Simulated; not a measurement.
C$_{2}$H$_{7}$BF$_{3}$N, singlet, geometry from GFN2-xTB, with bond 4-1 at 1.4 times its length; the program with CASSCF(4,4)/STO-3G.

Input for the program:
Input:
```yaml
crystal:
  periodic: [false, false, false]
  atoms:
    - {symbol: B, position_ang: [0.63004475, 0.44282758, -0.21278047]}
    - {symbol: F, position_ang: [1.43794934, -0.23266228, -1.06867457]}
    - {symbol: F, position_ang: [1.08944392, 0.47943824, 1.05953467]}
    - {symbol: F, position_ang: [0.08544079, 2.13549176, -0.88191026]}
    - {symbol: C, position_ang: [-1.80434456, 0.17742406, 0.68024296]}
    - {symbol: N, position_ang: [-0.79341449, -0.47269768, -0.15565269]}
    - {symbol: C, position_ang: [-0.51982698, -1.84505420, 0.27463429]}
    - {symbol: H, position_ang: [-2.73806593, -0.38653108, 0.67556371]}
    - {symbol: H, position_ang: [-1.42073191, 0.24284886, 1.69692544]}
    - {symbol: H, position_ang: [-1.97911211, 1.18596568, 0.31236931]}
    - {symbol: H, position_ang: [-1.11247330, -0.48106863, -1.12433655]}
    - {symbol: H, position_ang: [-1.42879456, -2.44798430, 0.26213859]}
    - {symbol: H, position_ang: [-0.11361772, -1.81520787, 1.28418150]}
    - {symbol: H, position_ang: [0.22558585, -2.28534040, -0.38380226]}
basis:
  gaussian:
    orbitals: STO-3G
hamiltonian:
  xc: hf
magnetization: {spin_polarized: false}
correlation: {active_space: {window: {electrons: 4, orbitals: 4}}}
```

What the program printed (banner, timings and long lists left out):

```
Functional definition: HF
604 factors; integrals over basis functions are off by at most 7.1e-5 eV
mean field evaluation 1: about -12269.9732 eV, gradient 3.7e1 eV
mean field evaluation 2: about -12270.2868 eV, gradient 3.7e1 eV
mean field evaluation 4: about -12276.7485 eV, gradient 2.6e0 eV
mean field evaluation 8: about -12276.7760 eV, gradient 1.8e-4 eV
mean field -12276.77595337 eV, -451.1631947888 hartree, gradient 1.4e-6 eV, S^2 0.000000; 0 other end points of the search recorded, 0 dependent functions left out
reference -12276.77595337 eV, -451.1631947888 hartree; 29, 29 occupied and 13, 13 virtual orbitals, 604 factors
state -12278.53752578 eV, -451.2279313808 hartree
2 active orbitals were swapped for others, from the solution at -12278.33708181 eV, -451.2205652008 hartree to that at -12278.53752578 eV, -451.2279313808 hartree; typed "places" are swapped only where nearly empty or full, and so, without "given_window_search", are "orbital_numbers", "shells" and a window whose orbitals a file names under [Active]
Total energy: -12278.53752578 eV, -451.2279313808 hartree
```
